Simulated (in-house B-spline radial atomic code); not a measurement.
Whole-atom quantities along the 23-electron series, configuration [Ar] 3d5. Computed with a B-spline radial code for spherical atoms: non-relativistic Hartree-Fock, average of the configuration, point nuclei.

For ions that NIST doesn't list, the configuration is carried over from the isoelectronic series.

This level leaves out relativity, spin-orbit splitting included, which matters for heavy ions.

| ion | Z | E/Z² (Eh) | Σ<r²> (bohr²) | n(0)/Z³ (bohr⁻³) | Lamb diamagnetic shielding (ppm) | repulsion over attraction |
| --- | --- | --- | --- | --- | --- | --- |
| Rf81+ | 104 | -2.4739 | 0.27429 | 0.72122 | 9572.5 | 0.045802 |
| Db82+ | 105 | -2.4762 | 0.2685 | 0.72139 | 9669.14 | 0.045384 |
| Sg83+ | 106 | -2.4784 | 0.26288 | 0.72155 | 9765.79 | 0.044973 |
| Bh84+ | 107 | -2.4806 | 0.25745 | 0.72171 | 9862.43 | 0.04457 |
| Hs85+ | 108 | -2.4828 | 0.25217 | 0.72187 | 9959.08 | 0.044174 |
| Mt86+ | 109 | -2.4849 | 0.24706 | 0.72203 | 10055.7 | 0.043784 |
| Ds87+ | 110 | -2.4869 | 0.24211 | 0.72218 | 10152.4 | 0.043402 |
| Rg88+ | 111 | -2.489 | 0.2373 | 0.72233 | 10249 | 0.043026 |
| Cn89+ | 112 | ? | ? | ? | ? | ? |
| Fl91+ | 114 | ? | ? | ? | ? | ? |
| Mc92+ | 115 | -2.4968 | 0.21943 | 0.72291 | 10635.6 | 0.041585 |
| Lv93+ | 116 | -2.4986 | 0.21528 | 0.72305 | 10732.2 | 0.04124 |
| Ts94+ | 117 | ? | ? | ? | ? | ? |
| Og95+ | 118 | -2.5023 | 0.20733 | 0.72332 | 10925.5 | 0.040566 |

Q: Fill in the row of Cn89+.

A: E/Z² (Eh): -2.491; Σ<r²> (bohr²): 0.23263; n(0)/Z³ (bohr⁻³): 0.72248; Lamb diamagnetic shielding (ppm): 10345.7; repulsion over attraction: 0.042656.

Q: Fill in the row of Fl91+.

A: E/Z² (Eh): -2.4949; Σ<r²> (bohr²): 0.22371; n(0)/Z³ (bohr⁻³): 0.72277; Lamb diamagnetic shielding (ppm): 10538.9; repulsion over attraction: 0.041936.

Q: Fill in the row of Ts94+.

A: E/Z² (Eh): -2.5005; Σ<r²> (bohr²): 0.21125; n(0)/Z³ (bohr⁻³): 0.72318; Lamb diamagnetic shielding (ppm): 10828.9; repulsion over attraction: 0.0409.

Q: With what power of Z does the column «Σ<r²> (bohr²)» change over this range?

A: A fit of the logarithm of its size against log Z from Z = 104 to 118 has slope -2.22. Unscreened non-relativistic hydrogenic orbitals would give -2.

Run times: 14 timed runs behind this took 0.03 to 0.07 s of wall time each (median 0.05 s), on one thread (processor not recorded).
